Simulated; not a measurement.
The numbers below are computed, except where a source is named.
All-electron atom: Zn VIII in [Ne] 3s2 3p5 3d6 (not the ground configuration). Level of theory: scalar-relativistic Kohn-Sham, BLYP, spin-polarised, spherical densities, finite nucleus; open shells are filled with parallel spins first; Fermi nuclear charge, rms radius 3.9283 fm (a radial shooting solver on a logarithmic mesh with Libxc functionals).

X-ray form factor f0, the Fourier transform of the density (f0(0) = 23):

| sin(theta)/lambda (1/angstrom) | f0 (electrons) |
|---|---|
| 0.05 | 22.868 |
| 0.1 | 22.478 |
| 0.15 | 21.853 |
| 0.2 | 21.028 |
| 0.25 | 20.044 |
| 0.3 | 18.947 |
| 0.4 | 16.599 |
| 0.5 | 14.303 |
| 0.6 | 12.268 |
| 0.8 | 9.271 |
| 1 | 7.513 |
| 1.25 | 6.288 |
| 1.5 | 5.463 |
| 2 | 4.053 |

Cost: the calculation behind this needed 0.11 s (wall time) on one thread (processor not recorded).
